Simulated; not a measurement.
All-electron atom: Ac II in [Rn] 7p2 (not the ground configuration). Calculated with a radial shooting solver on a logarithmic mesh with Libxc functionals: Dirac Kohn-Sham, BLYP, spin-unpolarised, spherical densities, finite nucleus; open shells are shared between the two j in proportion to 2j + 1; Fermi nuclear charge, rms radius 5.6697 fm.

Radial electron density D(r) = 4 pi r^2 rho(r):

r (bohr)  D(r) (e/bohr)
0.002078          48.51
0.002862          68.68
0.003973          92.86
0.005515          116.5
0.007595          132.4
0.01054           134.8
0.01464           124.9
0.02016           119.8
0.02798           138.3
0.03884           167.2
0.05349           162.9
0.07425           137.8
0.1031            154.7
0.142             155.6
0.1971            103.9
0.2735            111.5
0.3767            99.15
0.5229            47.69
0.726             34.08
0.9997            20.76
1.388             10.28
1.927             5.744
2.653             1.860
3.683            0.6626
5.113            0.5136
7.041            0.1702
9.774           0.01490
13.57         0.0002605

D(r) has 4 maxima, at r = 0.00935, 0.0441, 0.123, 0.308 bohr, and minima at 0.0189, 0.0779, 0.220 bohr, inside which lie 2.05, 10.93, 30.19 electrons.

The run behind this took 0.24 s of wall time on one thread (processor not recorded).
